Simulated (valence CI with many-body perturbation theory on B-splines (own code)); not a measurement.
**Forbidden lines of Mt37+**

Computed by configuration interaction combined with many-body perturbation theory (CI+MBPT): four valence electrons over a frozen Dirac-Fock core [Xe] 4f14, radial functions for each j: 9 s, 9 p, 10 d, 8 f, 5 g, 3 h, 1 i, with the one-electron correlation potential Σ1 (screened to all orders), the two-electron term Σ2, the three-electron term Σ3, Breit, model QED; selected single and double excitations, second order for the rest (own B-spline code, finite nucleus).

The last digits are not significant, and no measured levels were compared; by estimate large intervals hold to a few tenths of a per cent, small ones and those within an open d or f shell to about a per cent. The list stops below the first excitations out of the core. Only levels of the ground parity were solved; by the run's estimate the other parity begins above the list, which can be wrong where configurations are misplaced.

Lines 51 to 100 of 101 in falling wavelength, among levels below 123.32 eV, chosen from the decays that carry over 1 % of a level's rate. Wavelengths and rates use the calculated energies. Electric multipoles are in the length gauge, E1 and E2 with the static RPA response of the core. Weak lines are less certain than strong ones. Lines between different terms over intervals too small for the method are left out, as are lines whose strength nearly cancels. The highest levels of a list are the least certain.

Levels are named by their leading jj configuration (3d3/2^4 stands for four electrons in 3d with j = 3/2), which in mixed levels can hold well under half, so a name can repeat and another be missing. Letters in brackets count levels of one name in rising energy.

| λ vac (nm) | Upper | Lower | Type | A (s⁻¹) | Branch % |
| --- | --- | --- | --- | --- | --- |
| 36.65 | (5d3/2^2 5d5/2^2) J=3 [b] | (5d3/2^3 5d5/2) J=2 | M1 | 6.00e+03 | 2.6 |
| 36.23 | (5d3/2 5d5/2^3) J=3 [b] | (5d3/2^2 5d5/2^2) J=2 [b] | M1 | 8.09e+04 | 17.2 |
| 36.05 | (5d3/2 5d5/2^3) J=2 [a] | (5d3/2^2 5d5/2^2) J=3 [b] | M1 | 1.84e+05 | 29.9 |
| 36.03 | (5d3/2 5d5/2^3) J=5 | (5d3/2^2 5d5/2^2) J=5 | M1 | 1.08e+05 | 26.5 |
| 35.95 | (5d3/2 5d5/2^3) J=1 [b] | (5d3/2^2 5d5/2^2) J=2 [c] | M1 | 1.67e+05 | 30.0 |
| 35.93 | (5d3/2 5d5/2^3) J=3 [b] | (5d3/2^2 5d5/2^2) J=4 [b] | M1 | 6.24e+04 | 13.3 |
| 35.76 | (5d3/2^2 5d5/2^2) J=3 [b] | (5d3/2^3 5d5/2) J=4 | M1 | 1.69e+05 | 74.0 |
| 35.74 | (5d3/2^2 5d5/2^2) J=2 [b] | (5d3/2^3 5d5/2) J=2 | M1 | 9.45e+04 | 84.7 |
| 35.70 | (5d3/2 5d5/2^3) J=3 [c] | (5d3/2^2 5d5/2^2) J=2 [c] | M1 | 1.24e+05 | 30.6 |
| 35.66 | (5d3/2 5d5/2^3) J=6 | (5d3/2^2 5d5/2^2) J=5 | M1 | 1.81e+05 | 54.0 |
| 35.35 | (5d3/2 5d5/2^3) J=3 [b] | (5d3/2^2 5d5/2^2) J=3 [b] | M1 | 1.81e+05 | 38.5 |
| 35.24 | (5d3/2 5d5/2^3) J=3 [a] | (5d3/2^2 5d5/2^2) J=2 [a] | M1 | 4.58e+05 | 56.9 |
| 35.18 | (5d3/2^2 5d5/2^2) J=4 [b] | (5d3/2^3 5d5/2) J=4 | M1 | 1.41e+03 | 1.9 |
| 35.17 | (5d3/2 5d5/2^3) J=2 [a] | (5d3/2^2 5d5/2^2) J=1 | M1 | 6.58e+04 | 10.7 |
| 34.75 | (5d3/2^3 5d5/2) J=2 | (5d3/2^4) J=0 | E2 | 1.39e+03 | 67.2 |
| 34.60 | (5d3/2 5d5/2^3) J=2 [b] | (5d3/2^2 5d5/2^2) J=2 [c] | M1 | 1.93e+05 | 48.7 |
| 34.28 | (5d3/2 5d5/2^3) J=5 | (5d3/2^2 5d5/2^2) J=4 [a] | M1 | 6.79e+04 | 16.7 |
| 33.93 | (5d3/2 5d5/2^3) J=1 [a] | (5d3/2^2 5d5/2^2) J=0 [a] | M1 | 3.50e+05 | 36.0 |
| 33.79 | (5d3/2 5d5/2^3) J=1 [a] | (5d3/2^2 5d5/2^2) J=2 [a] | M1 | 3.95e+05 | 40.5 |
| 32.98 | (5d3/2^2 5d5/2^2) J=2 [c] | (5d3/2^3 5d5/2) J=3 | M1 | 2.80e+05 | 73.3 |
| 32.63 | (5d3/2 5d5/2^3) J=0 | (5d3/2^2 5d5/2^2) J=1 | M1 | 3.64e+05 | 98.8 |
| 32.63 | (5d3/2 5d5/2^3) J=2 [a] | (5d3/2^2 5d5/2^2) J=3 [a] | M1 | 1.57e+05 | 25.5 |
| 32.37 | (5d3/2 5d5/2^3) J=1 [b] | (5d3/2^2 5d5/2^2) J=2 [b] | M1 | 1.18e+04 | 2.1 |
| 32.19 | (5d3/2^2 5d5/2^2) J=2 [c] | (5d3/2^3 5d5/2) J=2 | M1 | 9.72e+04 | 25.4 |
| 32.05 | (5d3/2 5d5/2^3) J=3 [b] | (5d3/2^2 5d5/2^2) J=3 [a] | M1 | 4.75e+04 | 10.1 |
| 31.92 | (5d3/2 5d5/2^3) J=3 [c] | (5d3/2^2 5d5/2^2) J=4 [b] | M1 | 2.01e+04 | 5.0 |
| 31.79 | (5d3/2 5d5/2^3) J=3 [b] | (5d3/2^2 5d5/2^2) J=4 [a] | M1 | 5.26e+04 | 11.2 |
| 31.75 | (5d3/2^2 5d5/2^2) J=4 [c] | (5d3/2^3 5d5/2) J=3 | M1 | 1.02e+05 | 96.5 |
| 31.65 | (5d3/2 5d5/2^3) J=4 [b] | (5d3/2^2 5d5/2^2) J=4 [b] | M1 | 4.21e+03 | 1.0 |
| 31.34 | (5d3/2^2 5d5/2^2) J=2 [b] | (5d3/2^3 5d5/2) J=1 | M1 | 1.13e+04 | 10.1 |
| 31.27 | (5d3/2 5d5/2^3) J=2 [b] | (5d3/2^2 5d5/2^2) J=2 [b] | M1 | 1.14e+04 | 2.9 |
| 31.19 | (5d3/2 5d5/2^3) J=4 [b] | (5d3/2^2 5d5/2^2) J=3 [b] | M1 | 1.16e+05 | 27.8 |
| 30.97 | (5d3/2 5d5/2^3) J=1 [b] | (5d3/2^2 5d5/2^2) J=1 | M1 | 8.81e+04 | 15.8 |
| 30.75 | (5d3/2 5d5/2^3) J=3 [b] | (5d3/2^2 5d5/2^2) J=2 [a] | M1 | 1.06e+04 | 2.3 |
| 30.60 | (5d3/2 5d5/2^3) J=2 [b] | (5d3/2^2 5d5/2^2) J=3 [b] | M1 | 3.31e+04 | 8.3 |
| 29.96 | (5d3/2 5d5/2^3) J=2 [b] | (5d3/2^2 5d5/2^2) J=1 | M1 | 7.59e+04 | 19.1 |
| 29.58 | (5d3/2 5d5/2^3) J=4 [b] | (5d3/2^2 5d5/2^2) J=5 | M1 | 1.36e+05 | 32.5 |
| 28.89 | (5d3/2^2 5d5/2^2) J=2 [d] | (5d3/2^3 5d5/2) J=3 | M1 | 5.34e+03 | 22.7 |
| 28.89 | (5d3/2^2 5d5/2^2) J=2 [d] | (5d3/2^3 5d5/2) J=3 | E2 | 2.47e+03 | 10.5 |
| 28.82 | (5d3/2 5d5/2^3) J=3 [c] | (5d3/2^2 5d5/2^2) J=3 [a] | M1 | 2.55e+04 | 6.3 |
| 28.60 | (5d3/2 5d5/2^3) J=4 [b] | (5d3/2^2 5d5/2^2) J=3 [a] | M1 | 7.46e+03 | 1.8 |
| 28.39 | (5d3/2 5d5/2^3) J=4 [b] | (5d3/2^2 5d5/2^2) J=4 [a] | M1 | 3.39e+04 | 8.1 |
| 28.28 | (5d3/2^2 5d5/2^2) J=2 [d] | (5d3/2^3 5d5/2) J=2 | M1 | 1.07e+04 | 45.4 |
| 28.28 | (5d3/2^2 5d5/2^2) J=2 [d] | (5d3/2^3 5d5/2) J=2 | E2 | 7.97e+02 | 3.4 |
| 28.10 | (5d3/2 5d5/2^3) J=2 [b] | (5d3/2^2 5d5/2^2) J=3 [a] | M1 | 5.66e+04 | 14.3 |
| 28.01 | (5d3/2 5d5/2^3) J=1 [b] | (5d3/2^2 5d5/2^2) J=0 [a] | M1 | 3.09e+04 | 5.6 |
| 27.92 | (5d3/2 5d5/2^3) J=1 [b] | (5d3/2^2 5d5/2^2) J=2 [a] | M1 | 1.01e+05 | 18.1 |
| 25.45 | (5d3/2^2 5d5/2^2) J=2 [d] | (5d3/2^3 5d5/2) J=1 | M1 | 7.68e+02 | 3.3 |
| 25.29 | (5d3/2^2 5d5/2^2) J=0 [b] | (5d3/2^3 5d5/2) J=2 | E2 | 7.26e+03 | 7.2 |
| 23.01 | (5d3/2^2 5d5/2^2) J=0 [b] | (5d3/2^3 5d5/2) J=1 | M1 | 8.46e+04 | 83.8 |

Time and hardware: the calculation behind this needed 2.1 min (wall time) on one thread of Arm Neoverse V2. The host was shared, so the time is rough.
